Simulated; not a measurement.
Results of a calculation; reference values are marked as such.
Task: Numerical settings for neutral thorium, [Rn] 6d2 7s2. Level of theory: Dirac Kohn-Sham, PBE, spin-unpolarised, spherical densities, point nucleus; open shells fill j = l - 1/2 first (a radial shooting solver on a logarithmic mesh with Libxc functionals). The defaults (mesh step 0.008 in ln r, mesh end at 40 bohr or more with all orbitals vanishing there, Anderson mixing 0.5 over 9 steps, residual threshold near 1e-9 with the energy settled to 1e-9 hartree or 1e-11 of itself, here a cap of 72 iterations) give E = -26536.545 hartree and 6d3/2 at -3.257 eV in 15 iterations. Run on one thread of a shared host, so times are rough (Intel(R) Xeon(R) 6975P-C): 0.17 s of CPU time, 0.17 s wall, 15 iterations on 2728 mesh points. One setting is changed at a time: mesh step in ln r 0.12; mesh step in ln r 0.02; mesh step in ln r 0.012; mesh end (bohr) 5; mesh end (bohr) 20; residual threshold 1e-05; residual threshold 1e-13; mixing 0.2; linear mixing, mixing 0.2; linear mixing, mixing 0.5; mixing history 3; iteration cap 8. Which runs fail to converge, and which converge to a wrong energy?

Result: Not converged within the cap: mesh step in ln r 0.12; linear mixing, mixing 0.2; iteration cap 8. Settled on a wrong energy, with an occupied level pushed above zero by the early mesh end: mesh end (bohr) 5 (+0.442 hartree). Apart from these: no run marked as converged misses the energy by more than 1 mhartree.
